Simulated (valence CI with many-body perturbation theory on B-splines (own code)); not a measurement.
# E1 transitions of Cf¹⁷⁺

Method: valence CI with perturbative core correlation (CI+MBPT): three valence electrons over a frozen Dirac-Fock core [Xe] 4f14 5d10, radial functions for each j: 8 s, 8 p, 9 d, 9 f, 6 g, 3 h, 2 i, with the one-electron correlation potential Σ1, the two-electron term Σ2, the three-electron term Σ3, Breit, model QED; selected CI, second order for the rest (own B-spline code, finite nucleus).

No measured spectrum was set against this ion. As an estimate, terms of the open shell hold to a few per cent of their energy, and close levels can change places; configurations with another count of f electrons can be misplaced by thousands of cm⁻¹. Core correlation moves these levels by up to 21000 cm⁻¹, and in measured spectra 5 to 20 % of such shifts remained as error; rates that hang on mixing are uncertain with them.

Lines 201 to 222 of 222 in falling wavelength, among levels below 478380 cm⁻¹, chosen from the strongest by gf and those to the six lowest levels. Wavelengths and rates use the calculated energies, so an error of 5000 cm⁻¹ moves a line at 34.90 nm by 1.7 % and its rate by three times that or more. Electric multipoles are in the length gauge, E1 and E2 with the static RPA response of the core. Weak lines are less certain than strong ones. Lines between different terms over intervals too small for the method are left out, as are lines whose strength nearly cancels. The highest levels of a list are the least certain.

Levels are named by their leading jj configuration (3d3/2^4 stands for four electrons in 3d with j = 3/2), which in mixed levels can hold well under half, so a name can repeat and another be missing. Letters in brackets count levels of one name in rising energy.

```tsv
λ vac (nm)	Upper	Lower	A (s⁻¹)	S (a.u.) with core polarisation	S without
34.90	(5f7/2^2 6s) J=1/2	(6s^2 6p1/2) J=1/2	8.20e+08	3.44e-02	5.12e-02
24.19	(5f5/2 6s 6p3/2) J=7/2 [a]	(5f7/2 6s^2) J=7/2	7.94e+08	4.44e-02	6.39e-02
24.11	(5f5/2 6s 6p3/2) J=5/2	(5f7/2 6s^2) J=7/2	4.35e+06	1.80e-04	2.55e-04
23.87	(5f5/2 6s 6p3/2) J=3/2	(6s^2 6p1/2) J=1/2	5.54e+08	1.49e-02	2.13e-02
23.72	(5f5/2 6s 6p3/2) J=9/2	(5f7/2 6s^2) J=7/2	2.03e+06	1.34e-04	2.16e-04
23.62	(5f5/2 6s 6p3/2) J=1/2	(6s^2 6p1/2) J=1/2	1.49e+07	1.94e-04	2.84e-04
23.02	(5f5/2 6s 6p3/2) J=7/2 [a]	(5f5/2 6s^2) J=5/2	1.26e+08	6.08e-03	8.84e-03
22.95	(6s 6p1/2 6p3/2) J=3/2	(6s^2 6p1/2) J=1/2	9.46e+08	2.26e-02	3.27e-02
22.95	(5f5/2 6s 6p3/2) J=5/2	(5f5/2 6s^2) J=5/2	2.16e+09	7.74e-02	1.11e-01
22.78	(5f7/2 6s 6p3/2) J=7/2	(5f7/2 6s^2) J=7/2	1.59e+09	7.40e-02	1.06e-01
22.73	(5f7/2 6s 6p3/2) J=5/2	(5f7/2 6s^2) J=7/2	1.72e+09	6.00e-02	8.66e-02
22.68	(5f5/2 6s 6p3/2) J=3/2	(5f5/2 6s^2) J=5/2	1.34e+09	3.10e-02	4.47e-02
22.55	(5f7/2 6s 6p3/2) J=9/2	(5f7/2 6s^2) J=7/2	1.23e+09	6.98e-02	9.89e-02
22.28	(6s 6p1/2 6p3/2) J=5/2	(5f7/2 6s^2) J=7/2	2.25e+09	7.37e-02	1.02e-01
22.23	(5f7/2 6s 6p3/2) J=3/2	(6s^2 6p1/2) J=1/2	7.33e+09	1.59e-01	2.27e-01
21.98	(5f5/2 6s 6p3/2) J=7/2 [b]	(5f7/2 6s^2) J=7/2	2.06e+09	8.62e-02	1.25e-01
21.85	(6s 6p1/2 6p3/2) J=3/2	(5f5/2 6s^2) J=5/2	4.72e+08	9.73e-03	1.32e-02
21.74	(5f7/2 6s 6p3/2) J=7/2	(5f5/2 6s^2) J=5/2	4.70e+08	1.91e-02	2.75e-02
21.69	(5f7/2 6s 6p3/2) J=5/2	(5f5/2 6s^2) J=5/2	3.29e+10	9.95e-01	1.43e+00
21.28	(6s 6p1/2 6p3/2) J=5/2	(5f5/2 6s^2) J=5/2	2.98e+10	8.51e-01	1.22e+00
21.20	(5f7/2 6s 6p3/2) J=3/2	(5f5/2 6s^2) J=5/2	2.51e+10	4.71e-01	6.79e-01
21.01	(5f5/2 6s 6p3/2) J=7/2 [b]	(5f5/2 6s^2) J=5/2	7.93e+10	2.90e+00	4.13e+00
```

Cost: the run behind this took 6.9 min (wall time) on one thread of Intel Xeon Platinum 8259CL (Skylake/Cascade Lake). The host was shared, so the time is rough.
